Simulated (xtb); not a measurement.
C₄H₄BN, SMILES C#CB1C=NC1. All values are semi-empirical tight-binding results from xtb (GFN2-xTB unless named), good for trends rather than for accurate numbers. The structure is a stationary point at GFN2-xTB. This is a generated structure with no PubChem entry under its InChIKey; it may be hypothetical.

Estimate the properties. (The exact figures need the calculation; the answer reports its results.)


The orbital gap is 2.68 eV, the dipole moment is 1.21 D and the zero-point energy comes out as 43.1 kcal/mol. The G − E(el) at 298.15 K (modified RRHO) is 24.7 kcal/mol and the static polarisability (D4 model) comes out as 58.1 bohr³. The solvation energy, GFN2-xTB/ALPB(water) comes out as -3.3 kcal/mol and the solvation energy, GFN2-xTB/ALPB(ether) comes out as -6.1 kcal/mol.

Computed IR lines (harmonic; lines under 4 % of the strongest left out, lines within 3 cm⁻¹ merged):
ν (cm⁻¹): 132 (w), 294 (m), 434 (w), 595 (m), 663 (m), 692 (m), 734 (vs), 817 (w), 868 (m), 960 (w), 1025 (m), 1076 (m), 1124 (w), 1169 (s), 1304 (m), 1556 (vs), 2200 (m), 2994 (s), 3023 (m), 3106 (s) (against the strongest line: vs over 80 %, s over 45 %, m over 15 %, w over 4 %, vw less)
